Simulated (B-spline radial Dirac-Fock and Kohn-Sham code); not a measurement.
## Binding energies of Pu²⁷⁺

System: the Pu²⁷⁺ ion in the configuration 1s2 2s2 2p6 3s2 3p6 3d10 4s2 4p6 4d10 4f14 5s2 5p5; nuclear rms radius 5.8948 fm (A = 244).

Model: multi-electron Dirac-Fock with separately optimised hole states, Breit and Lamb-shift corrections added in first order. Program: a B-spline atomic structure program. Correlation and solid-state effects are left out. Energies are counted from the vacuum level. Not every subshell is listed.

All terms are in eV, carry their sign (relaxation lowers the binding energy) and add up to the binding energy; ⟨r⟩ is the mean radius of the orbital in the initial state.

| subshell | −ε (Koopmans) | relaxation | Gaunt | retardation | self-energy | vacuum polarisation | binding energy | ⟨r⟩ (bohr) |
| --- | --- | --- | --- | --- | --- | --- | --- | --- |
| K | 123418.1 | -92.10 | -573.50 | 55.67 | -372.67 | 95.97 | 122531.5 | 0.013 |
| L1 | 24020.4 | -49.85 | -70.72 | 5.56 | -61.83 | 15.40 | 23859.0 | 0.055 |
| L2 | 23181.0 | -55.72 | -118.69 | 11.11 | -6.06 | 1.95 | 23013.6 | 0.044 |
| L3 | 18913.7 | -49.33 | -74.47 | 17.90 | -5.71 | -0.45 | 18801.7 | 0.055 |
| M1 | 6718.4 | -23.42 | -14.44 | 1.18 | -14.56 | 3.62 | 6670.8 | 0.142 |
| M2 | 6337.3 | -24.98 | -24.03 | 1.87 | -1.81 | 0.51 | 6288.8 | 0.134 |
| M3 | 5336.4 | -21.63 | -14.68 | 3.71 | -1.53 | -0.14 | 5302.1 | 0.152 |
| M4 | 4739.6 | -25.20 | -10.95 | 1.12 | 0.91 | -0.16 | 4705.3 | 0.131 |
| M5 | 4540.2 | -24.10 | -7.80 | 1.21 | 0.40 | -0.15 | 4509.8 | 0.137 |
| N1 | 2285.1 | -6.28 | -3.68 | 0.33 | -3.94 | 0.99 | 2272.5 | 0.307 |
| N2 | 2110.1 | -6.46 | -6.03 | 0.48 | -0.42 | 0.13 | 2097.8 | 0.306 |
| N4 | 1561.0 | -5.44 | -2.16 | 0.21 | 0.27 | -0.05 | 1553.9 | 0.335 |
| N5 | 1510.9 | -5.03 | -1.39 | 0.24 | 0.15 | -0.05 | 1504.8 | 0.345 |
| N6 | 1146.8 | -5.86 | -0.34 | -0.03 | 0.25 | -0.04 | 1140.7 | 0.329 |
| N7 | 1133.4 | -5.63 | 0.02 | -0.02 | 0.20 | -0.04 | 1128.0 | 0.334 |
| O1 | 999.5 | -0.72 | -1.13 | 0.11 | -1.16 | 0.29 | 996.9 | 0.606 |
| O2,3 | 869.5 | -0.61 | -1.26 | 0.24 | -0.10 | 0.00 | ? | 0.674 |

Question: Which binding energy belongs in the row of O2,3?

Answer: 867.8 eV, the sum of the terms in that row (to rounding).

For the deepest level, K (1s), the Breit terms make up -0.423 % of the binding energy, QED -0.226 % and orbital relaxation -0.075 %.

Spin-orbit splittings: 2p 4211.9 eV, 3p 986.7 eV, 3d 195.5 eV, 4d 49.05 eV, 4f 12.79 eV.

Going to the tabulated ground configuration of the next ion removes an electron from O2,3 (5p), computed at 867.8 eV. NIST lists 850 ± 40 eV as the ionisation energy of this species (theoretical), -17.81 eV from the computed value, within the stated uncertainty.
